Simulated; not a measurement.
`COC(C)Cl` + `C[NH][SnH2][OH]` → `C[N](C)[SnH2][OH]` + `CC(O)Cl`  (substitution at a C–O bond)

Program: an electronic-structure code. Geometries: PBE0-D4/def2-TZVP. ΔE: electronic, gas phase. CBS: MP2 limit from def2 TZ/QZ plus the TZ coupled-cluster correction, frozen cores. DFT in def2-TZVPP. B3LYP here is the variant with VWN-RPA as its local correlation; programs differ in this. def2 core potentials past Kr. For Sn outer-core shells are correlated without core-valence functions, which leaves a few kJ/mol of doubt a bond. One conformer a species, not always the lowest.

`COC(C)Cl`:

Z-matrix (Å, degrees):
```
C
O 1 1.411
H 1 1.089 2 106.8
H 1 1.097 2 110.9 3 -119.1
H 1 1.094 2 110.9 3 119.4
C 2 1.366 1 114.8 3 174.4
Cl 6 1.837 2 111.2 1 69.1
C 6 1.501 2 109.5 1 -170.5
H 6 1.096 2 111.5 1 -45.0
H 8 1.092 6 109.1 2 61.0
H 8 1.089 6 110.5 2 -178.8
H 8 1.090 6 109.9 2 -58.3
```

`C[NH][SnH2][OH]`:

Cartesian coordinates in Å:
```
C 1.401 0.899 0.233
N 0.813 -0.179 -0.539
Sn -1.181 -0.424 -0.621
O -1.975 -0.629 1.178
H 1.392 0.741 1.319
H 2.439 1.067 -0.074
H 0.860 1.830 0.037
H 1.338 -1.038 -0.451
H -1.469 -1.839 -1.531
H -1.879 1.025 -1.160
H -1.738 -1.452 1.610
```

`C[N](C)[SnH2][OH]`:

Z-matrix (Å, degrees):
```
C
N 1 1.441
H 1 1.094 2 110.9
H 1 1.103 2 113.5 3 -121.4
H 1 1.099 2 110.3 3 118.6
C 2 1.442 1 113.1 3 -179.3
Sn 2 2.015 1 120.4 3 32.1
H 6 1.099 2 110.2 1 59.7
H 6 1.103 2 113.3 1 -60.3
H 6 1.093 2 110.7 1 178.1
O 7 1.966 2 104.1 1 -150.4
H 7 1.708 2 106.0 1 -32.0
H 7 1.707 2 116.2 1 98.5
H 11 0.960 7 111.8 2 47.3
```

`CC(O)Cl`:

Cartesian coordinates in Å:
```
C 0.355 0.045 -0.859
C -0.409 0.264 0.421
O -0.834 -0.896 1.024
Cl 0.632 1.244 1.556
H 0.636 0.995 -1.313
H 1.268 -0.524 -0.664
H -0.271 -0.516 -1.557
H -1.295 0.880 0.272
H -0.082 -1.491 1.120
```

(1) Is it downhill or uphill in electronic energy at CCSD(T)/CBS, and by how much? (Best estimate.)

(2) What do these levels give: ωB97X-V, B2PLYP, PBE0, B3LYP, HF/def2-TZVPP, HF/def2-QZVPP? (Best estimate.)

Largest T1 diagnostic among the species: 0.013.

## Answers

(1) The calculation gave: Downhill: ΔE = -1.9 kcal/mol.

(2) Computed: ωB97X-V -1.0, B2PLYP -0.6, PBE0 -1.5, B3LYP 0.0, HF/def2-TZVPP 0.7, HF/def2-QZVPP 0.6 kcal/mol.

The D4 term adds −0.8 kcal/mol with B3LYP and −0.4 kcal/mol with PBE0; it sums over pairs of atoms, weighted by their polarisabilities, and B3LYP, whose exchange is more repulsive, gets the larger term. In def2-TZVPP, CCSD(T) changes the Hartree–Fock value by −2.3 kcal/mol (the triples alone add −0.1 kcal/mol) and MP2 changes it by −2.9 kcal/mol.

Wall times of runs on species here (9 to 14 atoms): PBE0-D4/def2-TZVPP single point (4 runs), 1.8 to 5.5 s each on 2 to 4 threads, plus one NVIDIA H100 GPU for one of the runs; PBE0-D4/def2-TZVP relaxation (4 runs), 16 to 38 s each on 2 to 4 threads, plus one NVIDIA H100 GPU for one of the runs; MP2/def2-QZVPP single point (4 runs), 3.3 to 41 s each on 2 to 4 threads, plus one NVIDIA H100 GPU for one of the runs; PBE0-D4/def2-TZVP vibrational analysis (2 runs), 2.9 to 3.3 min each on 2 to 4 threads. They ran on various AMD EPYC and Arm Neoverse processors. The hosts and some GPUs were shared, so the times are rough. The program was a development build.
